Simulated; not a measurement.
FeCpCl(CO)(phosphinine) (C11H10ClFeOP), relaxed as a triplet with UKS PBE-D4/def2-SVP, starting from the PBE-D4/def2-SVP geometry of the neutral singlet. Force threshold 0.03 eV/Å.

At PBE-D4/def2-SVP a singlet of charge 0 lies 0.93 eV below the triplet, each at its own geometry.

Start:

Cartesian coordinates in Å:
```
Fe 1.0088 0.4774 -0.9288
C 0.6969 -1.3319 -1.8883
C 1.9845 -0.7925 -2.2160
C 1.7945 0.4811 -2.8633
C 0.3810 0.7127 -2.9373
C -0.3002 -0.3942 -2.3570
H 0.5098 -2.3014 -1.4101
H 2.9500 -1.2693 -2.0039
H 2.5796 1.1610 -3.2132
H -0.0918 1.6365 -3.2913
H -1.3875 -0.4978 -2.2563
Cl 0.6267 2.7243 -0.6322
C 2.4102 0.6168 0.0970
O 3.3646 0.7003 0.7593
P -0.3174 0.1301 0.7274
C -1.2733 -1.2742 1.0887
C -2.0851 -1.3619 2.2281
C -2.1932 -0.3509 3.1973
C -1.4924 0.8659 3.1059
C -0.6317 1.2006 2.0562
H -1.2417 -2.1200 0.3842
H -2.6708 -2.2856 2.3715
H -2.8528 -0.5174 4.0621
H -1.6349 1.6094 3.9084
H -0.1339 2.1811 2.0117
```

Task: Estimate the energy that the relaxation releases and the steps that it takes.

Result: 13.7 kcal/mol, in 21 steps; 4.7 min on 6 threads of Intel Xeon on a shared host. The force fell under the threshold at step 19, but the optimiser went on. No frequencies were taken in this run, so the end may be a saddle point.

Task: Does the start keep its bonding and symmetry?

Result: By distances, no bond broke or formed. The bond that changes most is Fe1–P15, from 2.15 to 2.43 Å (atoms count from 1).

Task: Predict the relaxed structure.

Result: 
```xyz
25

Fe    1.036    0.554   -0.942
C     1.006   -1.311   -1.983
C     2.196   -0.564   -2.350
C     1.777    0.611   -3.029
C     0.342    0.618   -3.057
C    -0.127   -0.597   -2.475
H     0.994   -2.284   -1.475
H     3.230   -0.870   -2.152
H     2.425    1.423   -3.377
H    -0.284    1.425   -3.457
H    -1.178   -0.886   -2.354
Cl    1.150    2.751   -0.578
C     1.867    0.084    0.514
O     2.444   -0.240    1.473
P    -0.954    0.471    0.442
C    -1.598   -1.063    1.002
C    -2.005   -1.305    2.317
C    -1.904   -0.358    3.352
C    -1.370    0.931    3.155
C    -0.895    1.397    1.929
H    -1.710   -1.866    0.254
H    -2.423   -2.297    2.561
H    -2.244   -0.640    4.360
H    -1.314    1.608    4.025
H    -0.461    2.406    1.844
```
Bond lengths: 9 × C–C 1.39 to 1.45 Å; 6 × C–Fe 1.74 to 2.24 Å; 2 × C–P 1.75 Å; 1 × C–O 1.17 Å; 1 × Fe–P 2.43 Å; 1 × Cl–Fe 2.23 Å; 10 × C–H 1.10 Å.
